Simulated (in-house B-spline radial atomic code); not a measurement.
Orbital energies and mean radii along the 25-electron series, configuration [Ar] 3d7. The effective charge is n√(-2ε), a non-relativistic measure. Computed with a B-spline radial code for spherical atoms: non-relativistic Hartree-Fock, average of the configuration, point nuclei.

For ions that NIST doesn't list, the configuration is carried over from the isoelectronic series.

This level leaves out relativity, spin-orbit splitting included, which matters for heavy ions.

```
  ion    Z  energy of 2p (Eh)  mean radius of 2p (bohr)  energy of 2s (Eh)  mean radius of 2s (bohr)  effective charge of 2p
Rf79+  104           -1053.01                  0.050705           -1076.78                  0.060191                  91.783
Db80+  105           -1076.05                  0.050196           -1100.07                  0.059594                  92.782
Sg81+  106           -1099.35                  0.049698           -1123.62                  0.059009                   93.78
Bh82+  107           -1122.89                   0.04921           -1147.41                  0.058435                  94.779
Hs83+  108           -1146.69                  0.048731           -1171.46                  0.057873                  95.778
Mt84+  109           -1170.73                  0.048261           -1195.76                  0.057321                  96.777
Ds85+  110                  ?                         ?                  ?                         ?                       ?
Rg86+  111           -1219.57                  0.047348            -1245.1                  0.056248                  98.775
Cn87+  112           -1244.37                  0.046905           -1270.15                  0.055726                  99.775
Fl89+  114                  ?                         ?                  ?                         ?                       ?
Mc90+  115           -1320.26                  0.045622           -1346.79                  0.054218                  102.77
Lv91+  116           -1346.05                   0.04521           -1372.83                  0.053733                  103.77
Ts92+  117                  ?                         ?                  ?                         ?                       ?
Og93+  118           -1398.39                  0.044408           -1425.68                  0.052789                  105.77
```

(1) Fill in the row of Ds85+.

(2) Fill in the row of Fl89+.

(3) Fill in the row of Ts92+.

(4) How does the screening of 2p change?

## Answers

(1) energy of 2p (Eh): -1195.03; mean radius of 2p (bohr): 0.0478; energy of 2s (Eh): -1220.3; mean radius of 2s (bohr): 0.056779; effective charge of 2p: 97.776.

(2) energy of 2p (Eh): -1294.71; mean radius of 2p (bohr): 0.046042; energy of 2s (Eh): -1320.99; mean radius of 2s (bohr): 0.054711; effective charge of 2p: 101.77.

(3) energy of 2p (Eh): -1372.1; mean radius of 2p (bohr): 0.044806; energy of 2s (Eh): -1399.13; mean radius of 2s (bohr): 0.053257; effective charge of 2p: 104.77.

(4) Z less the effective charge goes from 12.22 at Z = 104 to 12.23 at Z = 118.

Cost: 14 timed runs behind this took 0.03 to 0.05 s of wall time each (median 0.05 s), on one thread (processor not recorded).
